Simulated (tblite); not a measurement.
5-methyl-1-hexyne, C7H12.
Numbering: `[CH:1]#[C:2][CH2:3][CH2:4][CH:5]([CH3:6])[CH3:7]` (hydrogens: H8 on C1; H9, H10 on C3; H11, H12 on C4; H13 on C5; H14, H15, H16 on C6; H17, H18, H19 on C7)

Computed with GFN2-xTB (tblite), gas phase: nudged elastic band of 9 images (0 to 8), spring 0.2 eV/Å², climbing image at the end, force threshold 0.05 eV/Å. The top image wasn't refined or checked by frequencies; at this threshold it can lie a kcal/mol or more above the true saddle point of the method.

The band describes a rotation about C4–C5 (chain CH2 carbon, sp3 CH carbon), followed by the dihedral C3–C4–C5–C7, from the optimised start (65°) to a second optimised geometry at 172°.

Task: Give the energy profile along the converged band.

Result: 
```
image  dihedral (°)  E (kcal/mol)  C4–C5 (Å)  C3···C7 (Å)  largest true force (eV/Å)
    0            65          0.00      1.532         3.12                       0.01
    1            76          0.09      1.533         3.22                       0.01
    2            89          0.58      1.536         3.34                       0.02
    3           102          1.29      1.540         3.48                       0.02
    4           117          1.66      1.542         3.61                       0.01
    5           132          1.43      1.540         3.73                       0.01
    6           147          1.11      1.537         3.82                       0.02
    7           161          0.99      1.534         3.88                       0.04
    8           172          0.48      1.532         3.90                       0.01
```

Barriers of this band. The top is image 4 at 117°: 1.66 kcal/mol forward and 1.18 kcal/mol back; the end lies 0.48 kcal/mol above the start. The central bond is 0.010 Å longer at the top than at the start.

Other torsions move too; by image: C2–C3–C4–C5 (59, 61, 62, 61, 60, 58, 60, 66, 82°).

Task: What rate follows at 350 K for crossing this barrier forward?

Result: Taking the electronic barrier for the free energy of activation (no zero-point or entropy terms, transmission 1), rate = (kT/h)·exp(−ΔE/kT) ≈ 7 × 10^11 s⁻¹, whose inverse is 1 × 10^-12 s. An error of 1 kcal/mol in the barrier changes this by a factor of 4, and the method and the loose band can each miss by that much or more. The barrier is only 2.4 kT, where transition-state theory is rough.

Task: How would the two end points share their population at 350 K, from these energies alone?

Result: exp(−ΔE/kT) with ΔE = 0.021 eV gives 0.5 for the higher one (end) against 1 for the lower, without vibrational, rotational or degeneracy terms. GFN2-xTB can put conformers this close in the wrong order.

Task: How long is the path, and how are the images spaced?

Result: Cartesian distances between aligned neighbours (all atoms, Å): 0.87, 0.88, 0.88, 0.88, 0.89, 0.96, 1.16, 1.46; the sum is 7.96 Å, and the top lies 44 % of the way along.

What follows is the cost of the whole band run. The run took 12 s wall on Arm Neoverse N1, one thread, no GPU, shared host with 64 logical CPUs at a one-minute load of 61, and the process peaked at 0.19 GiB of memory.
